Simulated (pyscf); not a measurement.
H₃Si–Se–In(Cl)–Cl -> H₃Si–Cl + Cl–In=Se, an elimination (singlet surface; Cl–In, Se–Si broken, Cl–Si formed). Structures and frequencies: ωB97X-D3(BJ)/def2-SVP in PySCF. Energies in kcal/mol from the reactant's lowest minimum found.

Small-basis levels: PySCF, no dispersion term, spherical d functions. AM1 to PM7: differences of heats of formation from MOPAC, which are fitted to 298 K values and so differ in kind from electronic energies by zero-point and thermal terms. Cost: rough CPU time at the saddle relative to B3LYP/6-31G*+LANL2DZ, from one job on a shared machine.

```json
[
 {"level": "HF/6-31G*+LANL2DZ", "barrier": "48.9", "reaction energy": "+29.7", "cost": "0.2"},
 {"level": "MP2/6-31G*+LANL2DZ", "barrier": "43.8", "reaction energy": "+28.0", "cost": "0.2"},
 {"level": "SVWN5/6-31G*+LANL2DZ", "barrier": "31.5", "reaction energy": "+37.5", "cost": "1"},
 {"level": "BP86/6-31G*+LANL2DZ", "barrier": "34.7", "reaction energy": "+30.1", "cost": "2"},
 {"level": "B3LYP/LANL2DZ", "barrier": "41.6", "reaction energy": "+36.8", "cost": "0.5"},
 {"level": "B3LYP/6-31G*+LANL2DZ", "barrier": "38.7", "reaction energy": "+29.9", "cost": "1"},
 {"level": "PBE/def2-SVP", "barrier": "31.6", "reaction energy": "+30.3", "cost": "4"},
 {"level": "B3LYP/def2-SVP", "barrier": "35.8", "reaction energy": "+27.8", "cost": "2"},
  {"level": "AM1", "barrier": "5.1", "reaction energy": "+26.1", "cost": "–"},
  {"level": "PM3", "barrier": "5.3", "reaction energy": "+32.4", "cost": "–"},
  {"level": "PM6", "barrier": "28.5", "reaction energy": "+52.1", "cost": "–"},
  {"level": "PM7", "barrier": "38.6", "reaction energy": "+62.7", "cost": "–"},
 {"level": "ωB97M-D3(BJ)/def2-TZVP", "barrier": "36.5", "reaction energy": "+31.1", "cost": "–"}
]
```

Against the last row the barrier runs from -31.5 (AM1) to +12.3 kcal/mol (HF/6-31G*+LANL2DZ). At SVWN5/6-31G*+LANL2DZ, AM1, PM3, PM6, PM7 this geometry lies under the separated products. That alone doesn't rule out a barrier, since the products first form a bound adduct, but each entry is a single point on another level's saddle and needn't be that level's own barrier. ωB97M-D3(BJ)/def2-TZVP has limits of its own. On the product side the descent ends in an adduct with a Cl–In contact, 7.9 kcal/mol under the saddle at ωB97X-D3(BJ)/def2-TZVP. What is counted as broken (Cl–In) persists as a longer contact in the product adduct; parting that adduct is a step of its own. This is the saddle that the search found; another between the same sides may lie lower. In the def2 sets elements up to Kr have no core potential. In the def2 sets elements past Kr carry core potentials, without spin-orbit coupling.
